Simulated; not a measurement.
An input meant for trans-Ni(NCS)2(en)2 (C₆H₁₆N₆NiS₂) (charge 0, triplet; scaled by 1.05).

```yaml
crystal:
  periodic: [false, false, false]
  atoms:
    - {symbol: C, position_ang: [-0.391548, 0.017666, 2.044335]}
    - {symbol: C, position_ang: [-0.051355, 0.415462, -2.038257]}
    - {symbol: C, position_ang: [1.587724, 0.907305, -0.383539]}
    - {symbol: C, position_ang: [1.001800, 1.507580, 0.087845]}
    - {symbol: C, position_ang: [-1.745140, -1.188550, -0.096752]}
    - {symbol: C, position_ang: [-0.883520, -1.870099, 0.437398]}
    - {symbol: N, position_ang: [0.279419, 0.018862, 1.307572]}
    - {symbol: N, position_ang: [-0.029536, -0.307883, -1.527656]}
    - {symbol: N, position_ang: [1.404382, 0.035819, -0.121708]}
    - {symbol: N, position_ang: [0.122644, 1.266066, -0.094738]}
    - {symbol: N, position_ang: [-1.473743, -0.138824, 0.094294]}
    - {symbol: N, position_ang: [-0.017093, -1.640232, 0.106105]}
    - {symbol: Ni, position_ang: [0.088181, -0.086859, -0.000629]}
    - {symbol: S, position_ang: [-1.210418, 0.004853, 2.669341]}
    - {symbol: S, position_ang: [-0.051327, 1.236900, -2.652016]}
    - {symbol: H, position_ang: [1.619735, -0.077662, 0.559611]}
    - {symbol: H, position_ang: [1.676628, -0.389385, -0.613680]}
    - {symbol: H, position_ang: [2.631541, 1.273606, -0.274193]}
    - {symbol: H, position_ang: [1.708285, 0.959254, -1.248454]}
    - {symbol: H, position_ang: [1.108901, 1.449318, 0.776217]}
    - {symbol: H, position_ang: [1.144035, 2.168359, -0.098389]}
    - {symbol: H, position_ang: [-0.058898, 1.701563, -0.682315]}
    - {symbol: H, position_ang: [-0.321587, 1.547527, 0.401641]}
    - {symbol: H, position_ang: [-1.692556, 0.024470, 0.816399]}
    - {symbol: H, position_ang: [-1.813615, 0.261192, -0.322852]}
    - {symbol: H, position_ang: [-2.511628, -1.171313, 0.126622]}
    - {symbol: H, position_ang: [-1.443679, -1.302951, -0.902005]}
    - {symbol: H, position_ang: [-1.084599, -1.488305, 1.240658]}
    - {symbol: H, position_ang: [-1.237746, -2.271682, 0.259388]}
    - {symbol: H, position_ang: [0.092768, -1.882472, -0.581773]}
    - {symbol: H, position_ang: [0.484859, -1.677245, 0.586890]}
basis:
  gaussian: {orbitals: def2-mTZVP}
magnetization: {spin_polarized: true, initial_magnetization: 2}
hamiltonian: {xc: {name: SVWN5}}
output: {forces: true}
```

```sh
$ dft run in.yaml --threads 2 --pin off --events-out ev --progress --plain --max-ram 32768MiB --backend cuda --devices 0, --max-vram 18GiB
```

Output, abridged:

```
Functional definition: SVWN5
  name "SVWN5"
  cite "Dirac, Proc. Camb. Phil. Soc. 26, 376 (1930) doi:10.1017/S0305004100016108"
  cite "Slater, Phys. Rev. 81, 385 (1951) doi:10.1103/PhysRev.81.385"
  cite "Vosko, Wilk & Nusair, Can. J. Phys. 58, 1200 (1980) doi:10.1139/p80-159"
  exchange = slater_x
  correlation = vwn5_c
3452 factors; their error is unknown
mean field evaluation 1: about -77434.3884 eV, gradient 2.4e2 eV
mean field evaluation 2: about -73051.2974 eV, gradient 9.8e2 eV
mean field evaluation 4: about -77255.5371 eV, gradient 4.1e2 eV
mean field evaluation 8: about -77629.4108 eV, gradient 2.0e1 eV
mean field evaluation 16: about -77630.1730 eV, gradient 1.6e-1 eV
mean field evaluation 32: about -77630.0629 eV, gradient 2.8e-5 eV
mean field evaluation 64: about -77630.0531 eV, gradient 1.7e0 eV
mean field -77630.06292007 eV, -2852.8521927659 hartree, gradient 2.8e-5 eV, S^2 2.000853; 8 other end points of the search recorded, 0 dependent functions left out
the calculation of the forces begins
reference -77630.06296617 eV, -2852.8521944601 hartree; 78, 76 occupied and 275, 277 virtual orbitals, 3452 factors
Total energy: -77630.06296617 eV, -2852.8521944601 hartree
Atom 0 at    -0.391548     0.017666     2.044335 Å, force    73.934109     2.441861   -45.718989 eV/Å
Atom 1 at    -0.051355     0.415462    -2.038257 Å, force    -2.850599   -35.152118    22.086426 eV/Å
Atom 2 at     1.587724     0.907305    -0.383539 Å, force    67.312194    35.011957   -48.430535 eV/Å
Atom 3 at     1.001800     1.507580     0.087845 Å, force    24.874794    40.604247    20.215461 eV/Å
Atom 4 at    -1.745140    -1.188550    -0.096752 Å, force    -2.495274   -14.496591    -9.181080 eV/Å
Atom 5 at    -0.883520    -1.870099     0.437398 Å, force     4.430680    45.589648    58.999192 eV/Å
Atom 6 at     0.279419     0.018862     1.307572 Å, force    31.312104     1.266270    16.257080 eV/Å
Atom 7 at    -0.029536    -0.307883    -1.527656 Å, force     1.042386   -74.010979    35.741769 eV/Å
Atom 8 at     1.404382     0.035819    -0.121708 Å, force     5.347177   -53.673704    12.050350 eV/Å
Atom 9 at     0.122644     1.266066    -0.094738 Å, force   -59.376157    -9.647355   -18.228185 eV/Å
Atom 10 at    -1.473743    -0.138824     0.094294 Å, force    25.043243    -2.910374    14.429084 eV/Å
Atom 11 at    -0.017093    -1.640232     0.106105 Å, force    33.478278    13.602894   -22.664489 eV/Å
Atom 12 at     0.088181    -0.086859    -0.000629 Å, force   -35.199881   -28.428548   -23.382808 eV/Å
Atom 13 at    -1.210418     0.004853     2.669341 Å, force  -103.286384    -1.059410    82.611611 eV/Å
Atom 14 at    -0.051327     1.236900    -2.652016 Å, force    -0.820902   108.623283   -82.058582 eV/Å
Atom 15 at     1.619735    -0.077662     0.559611 Å, force    12.659005    -8.282147    32.747940 eV/Å
Atom 16 at     1.676628    -0.389385    -0.613680 Å, force    16.372401   -27.694737   -26.203020 eV/Å
Atom 17 at     2.631541     1.273606    -0.274193 Å, force     2.957854     0.242385     0.480748 eV/Å
Atom 18 at     1.708285     0.959254    -1.248454 Å, force     1.084815     2.648951   -14.541495 eV/Å
Atom 19 at     1.108901     1.449318     0.776217 Å, force     9.273300    -1.367061    45.017850 eV/Å
Atom 20 at     1.144035     2.168359    -0.098389 Å, force    10.143207    43.830711   -10.033055 eV/Å
Atom 21 at    -0.058898     1.701563    -0.682315 Å, force   -10.237258    14.360757   -23.997945 eV/Å
Atom 22 at    -0.321587     1.547527     0.401641 Å, force   -24.029579    14.307074    24.317022 eV/Å
Atom 23 at    -1.692556     0.024470     0.816399 Å, force    -7.599661     6.976335    22.497320 eV/Å
Atom 24 at    -1.813615     0.261192    -0.322852 Å, force   -26.032099    32.384610   -32.020452 eV/Å
Atom 25 at    -2.511628    -1.171313     0.126622 Å, force   -24.415793    -3.784270     5.707901 eV/Å
Atom 26 at    -1.443679    -1.302951    -0.902005 Å, force     0.942737    -3.208624   -15.766135 eV/Å
Atom 27 at    -1.084599    -1.488305     1.240658 Å, force    -1.751149    -0.097886    10.626210 eV/Å
Atom 28 at    -1.237746    -2.271682     0.259388 Å, force   -62.871570   -82.255551   -29.598816 eV/Å
Atom 29 at     0.092768    -1.882472    -0.581773 Å, force     7.743739   -10.837352   -29.753760 eV/Å
Atom 30 at     0.484859    -1.677245     0.586890 Å, force    33.014281    -4.984275    27.793382 eV/Å
Dipole moment:    -0.443632    -0.381119    -0.122049 e Å
```

In this input the geometry is squeezed to about two thirds of its size. Self-consistency was reached. The result belongs to that input, not to the species as meant.

Run time: the run behind this (31 atoms in its input) needed 25 s (wall time) on one NVIDIA H100 GPU, with 2 threads of AMD EPYC 7R13. The host and GPU were shared, and the program was a development build.
